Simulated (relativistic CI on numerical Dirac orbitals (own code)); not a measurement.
Method of calculation: Dirac-Coulomb-Breit CI, KLI orbitals optimised for each configuration, model QED (radiative potential, 1s self-energy scaled to tabulated hydrogen-like ionisation energies up to Z = 110 and extrapolated), unscaled Slater integrals (own radial code, finite nucleus).

Configuration list (outside the closed core [Ne]): 3s2 3p5, 3s2 3p4 3d, 3s 3p6, 3s 3p5 3d, 3s 3p4 3d2, 3p6 3d, 3s2 3p4 4s, 3s2 3p3 3d 4p, 3s2 3p4 4p, 3s 3p4 3d 4s, 3s2 3p4 4d, 3p6 4s, 3s2 3p4 4f, 3s 3p5 4s, 3p6 4p, 3s 3p5 4p, 3p5 3d 4p, 3s2 3p4 5s, 3s 3p5 4d, 3s2 3p3 4s 4p, 3s 3p5 4f, 3s2 3p4 5p, 3s2 3p4 5d, 3s2 3p4 5f, 3s2 3p4 5g, 3s 3p4 4s2, 3s2 3p4 6s, 3s2 3p4 6p, 3s2 3p3 3d2, 3s2 3p2 3d3, 3s 3p3 3d3, 3s2 3p2 3d2 4s, 3s2 3p2 3d2 4p, 3s2 3p2 3d2 4d, 3p5 3d2, 3p4 3d3, 3p4 3d2 4s, 3p4 3d2 4p, 3p4 3d2 4d, 3s2 3p3 3d 4s, 3s 3p3 3d2 4s, 3s2 3p2 3d 4s2, 3s2 3p2 3d 4s 4p, 3s2 3p2 3d 4s 4d, 3p5 3d 4s, 3p4 3d 4s2, 3p4 3d 4s 4p, 3p4 3d 4s 4d, 3s2 3p3 4s2, 3s 3p3 3d 4s2, 3s2 3p2 4s2 4p, 3s2 3p2 4s2 4d, 3s2 3p3 4p2, 3s2 3p2 3d 4p2, 3s 3p3 3d 4p2, 3s2 3p2 4s 4p2, 3s2 3p2 4p3, 3s2 3p2 4p2 4d. Double excitations out of closed p, d and f shells are left out; levels of such configurations are missing from the list, as are those of other unlisted configurations, and high levels can miss mixing partners. These lack a partner that the ground configuration has and come out too high: 3s2 3p4 4f, 3s 3p5 4p, 3s2 3p4 5s, 3s 3p5 4d, 3s 3p5 4f.

At this charge energies of transitions that change n are usually good to better than 1 %, and those within a shell (Δn = 0) to a few per cent.

Outline of the computed level scheme of Cn XCVI. Lowest level of each configuration: 3s2 3p5 2P°_3/2 at 0.00 eV; 3s2 3p4 3d 2D_3/2 at 407.18 eV; 3s2 3p3 3d2 4F°_3/2 at 839.99 eV; 3s2 3p2 3d3 4F_3/2 at 1302.44 eV.

Some strong electric-dipole decays among the lowest 45 levels: 3s2 3p3 3d2 2F°_7/2 → 3s2 3p4 3d 2D_5/2 (7.6e+12 s⁻¹); 3s2 3p4 3d 2D_5/2 → 3s2 3p5 2P°_3/2 (7.4e+12 s⁻¹); 3s2 3p3 3d2 2G°_9/2 → 3s2 3p4 3d 2F_7/2 (6.3e+12 s⁻¹); 3s2 3p3 3d2 2G°_7/2 → 3s2 3p4 3d 4D_5/2 (5.6e+12 s⁻¹); 3s2 3p4 3d 2P_3/2 → 3s2 3p5 2P°_3/2 (5.2e+12 s⁻¹); 3s2 3p3 3d2 2P°_1/2 → 3s2 3p4 3d 2D_3/2 (4.3e+12 s⁻¹); 3s2 3p3 3d2 4F°_9/2 → 3s2 3p4 3d 4F_9/2 (4.0e+12 s⁻¹); 3s2 3p3 3d2 2F°_5/2 → 3s2 3p4 3d 2D_3/2 (3.9e+12 s⁻¹).

LS names give the leading component of a level, which can be under half, so a name can repeat, a term be missing and a line seem to break the LS rules.

The run behind this took 24 s (wall time) on one thread of Arm Neoverse N1. The host was shared with other jobs.
